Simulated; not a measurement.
Q: Isoelectronic series with 3 electrons, each ion in its NIST ground configuration. Calculated with a radial shooting solver on a logarithmic mesh with Libxc functionals: non-relativistic Kohn-Sham, BLYP, spin-unpolarised, spherical densities, point nucleus. Total energies (hartree) and mean radii <r> (bohr):

ion    configuration  E (hartree)       2s       1s
Li          [He] 2s1     -7.47498    3.886   0.5822
K16+        [He] 2s1   -386.89942   0.3384  0.08080
Co24+       [He] 2s1   -792.60665   0.2331  0.05647
Br32+       [He] 2s1  -1342.31390   0.1778  0.04340
Tc40+       [He] 2s1  -2036.02127   0.1437  0.03524
Sb48+       [He] 2s1  -2873.72874   0.1206  0.02967
Pr56+       [He] 2s1   -3855.4363   0.1039  0.02561
Ho64+       [He] 2s1   -4981.1439  0.09126  0.02254
Bi80+       [He] 2s1   -7664.5592  0.07339  0.01817
Pa88+       [He] 2s1   -9222.2670  0.06685  0.01656
Es96+       [He] 2s1  -10923.9747  0.06138  0.01522

Estimate the row of Re72+ ([He] 2s1).

A: E (hartree) -6250.8516; 2s 0.08136; 1s 0.02012.

Time and hardware: 12 timed runs behind this needed 0.03 s of wall time each, on one thread (processor not recorded).
